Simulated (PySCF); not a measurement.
## Computed structure and properties of [Ho(MeCN)]3+

System: [Ho(MeCN)]3+ (singlet in the valence; each metal's 4f electrons, 10 of them, lie in its core potential, out of spins and levels); start: template (C3v). Method: PySCF 2.14.0, RKS PBE0, Ho lcecp-1-SVP with ECP56, N def2-SVP, C def2-SVP, H def2-SVP; non-relativistic Hamiltonian with scalar-relativistic core potentials where named; density fitting; no spin-orbit coupling.

Input of the relaxation:

```python
mol = gto.M(atom='''
Ho     0.00001     0.00000    -0.76104
N     -0.00003    -0.00000     1.73396
C     -0.00005    -0.00000     2.89396
C     -0.00007    -0.00000     4.35396
H     -1.02775     0.00001     4.71724
H      0.51376    -0.89000     4.71727
H      0.51377     0.88999     4.71727''',
    basis={'Ho': 'lcecp-1-SVP', 'N': 'def2-SVP', 'C': 'def2-SVP', 'H': 'def2-SVP'},
    ecp={'Ho': 'lcecp-1-SVP'},
    charge=3, spin=0)
mf = dft.RKS(mol, xc='PBE0')
mf.grids.atom_grid = (50, 194)  # f atoms: unpruned, at least (60, 302)
mf = mf.density_fit()  # fitting sets: Ho AutoAux, N def2-universal-JKFIT, C def2-universal-JKFIT, H def2-universal-JKFIT
mf.conv_tol = 1e-08; mf.max_cycle = 55
mf.kernel(dm0)  # dm0: converged density of the start geometry
# quasi-Newton relaxation in Cartesian coordinates to a largest gradient under 0.00045 Eh/bohr, steps kept in the point group
```

Run from Python with OMP_NUM_THREADS=2; the lines above give its settings. Where DIIS fails, smearing, a level shift and second-order steps follow.
It took 16 s on 2 threads of Arm Neoverse V1, on a shared host, from the converged density of the start.

Course of the relaxation:

```tsv
step	energy above end (eV)	largest force component within the symmetry (eV/Å)
0	0.8760	5.014
1	0.3974	2.657
2	0.0682	2.600
3	0.0125	0.607
4	0.0006	0.122
5	0.0000	0.017
6	0.0000	0.003
```

Relaxed geometry (C3v):

```xyz
7

Ho    0.0000    0.0000   -0.4249
N     0.0000    0.0000    1.6854
C    -0.0001    0.0000    2.8750
C    -0.0001    0.0000    4.2726
H    -1.0502    0.0000    4.6548
H     0.5250   -0.9094    4.6548
H     0.5250    0.9094    4.6548
```

| contact | Å |
| --- | --- |
| Ho1–N2 (MeCN) | 2.110 |

On the finer grid (75, 302):

```
HOMO                                                          : -24.35 eV
LUMO                                                          : -18.61 eV
Dipole about the centre of mass                               : 6.36 D
Set of Mulliken populations of Ho1 outside the core potential : s 2.09, p 6.06, d 0.50, f 0.02
D3(BJ) dispersion energy (not in the energies)                : -0.147 eV
```

| atom | Mulliken (e) | Löwdin (e) | spin (e) |
| --- | --- | --- | --- |
| Ho1 | 2.33 | 2.20 | 0.00 |
| N2 | -0.22 | -0.13 | 0.00 |
| C3 | 0.17 | 0.43 | 0.00 |
| C4 | -0.04 | -0.02 | 0.00 |
| H5 | 0.25 | 0.17 | 0.00 |
| H6 | 0.25 | 0.17 | 0.00 |
| H7 | 0.25 | 0.17 | 0.00 |

The 4f levels lie in the core potential and are missing. Their spin isn't counted.

A rough frequency check found all modes real, so this is a minimum.

Taking off one MeCN (charge 0, singlet; the rest: singlet) in vacuum, both parts rigid, costs 7.82 eV; the small basis without counterpoise inflates it. Parting with an electron moved from the ligand to the metal can be far cheaper, even downhill.

Rigid scan of MeCN along the line from its metal:

(distance to N2 (Å), energy (eV)): (1.81, 1.263), (1.91, 0.484), (2.01, 0.105), (2.11, 0.000), (2.21, 0.079), (2.31, 0.278), (2.51, 0.864)

One start shape was tried, so this needn't be the lowest isomer.

An lcecp potential fixes the number of 4f electrons, so in runs with it no electron can move into or out of that shell.
